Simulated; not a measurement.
Isolated molecules relaxed with PBE0-D4/def2-TZVP; ΔE leaves out vibrations. CBS: MP2 limit from def2 TZ/QZ plus the TZ coupled-cluster correction, frozen cores. This one scheme is used for every species. DFT in def2-TZVPP. HSE06 is defined as in plane-wave codes.

Reaction (silylene formation by 1,1-elimination): `CN1BC1[SiH3]` → `CN1BC1` + `[SiH2]`

**Question.** Is it downhill or uphill in electronic energy at CCSD(T)/CBS, and by how much? (Estimate.)

**Answer.** The calculation gave: Uphill: ΔE = +232.9 kJ/mol.

**Question.** What do these levels give: revPBE-D4, BLYP-D4, r2SCAN-D4, PBE, r2SCAN, r2SCAN0, HSE06, LC-ωPBE, RPA@PBE/def2-TZVPP, HF/def2-SVP, CCSD(T)/def2-SVP, HF/def2-QZVPP? (Best estimate.)

**Answer.** The program gave: revPBE-D4 233.0, BLYP-D4 219.8, r2SCAN-D4 252.1, PBE 227.4, r2SCAN 249.5, r2SCAN0 249.6, HSE06 235.5, LC-ωPBE 246.8, RPA@PBE/def2-TZVPP 208.6, HF/def2-SVP 204.9, CCSD(T)/def2-SVP 216.2, HF/def2-QZVPP 209.6 kJ/mol.

Largest T1 diagnostic among the species: 0.014.

At CCSD(T), def2-SVP lies −16.6 kJ/mol from the extrapolated value and def2-TZVPP −7.0 kJ/mol. Leaving LDA and LC-ωPBE aside and taking each functional with its dispersion term where it has one, the values, not all of them listed here, spread over 32.9 kJ/mol, from BLYP-D4 to r2SCAN0-D4. LDA lies +34.8 kJ/mol from PBE without D4. From BLYP to BHLYP (50 % exact exchange), in def2-TZVPP and without D4, ΔE moves by +22.8 kJ/mol.

Wall times of runs on species here (3 to 13 atoms): revPBE-D4/def2-TZVPP single point (3 runs), 0.2 to 1.9 s each; PBE-D4/def2-TZVPP single point (3 runs), 0.3 to 2.3 s each; r2SCAN-D4/def2-TZVPP single point (3 runs), 0.55 to 4.2 s each; PBE0-D4/def2-TZVP vibrational analysis (3 runs), 0.9 s to 2.5 min each. They ran on 2 to 4 threads of Arm Neoverse V2 (where recorded). Some hosts were shared, and the program was a development build.
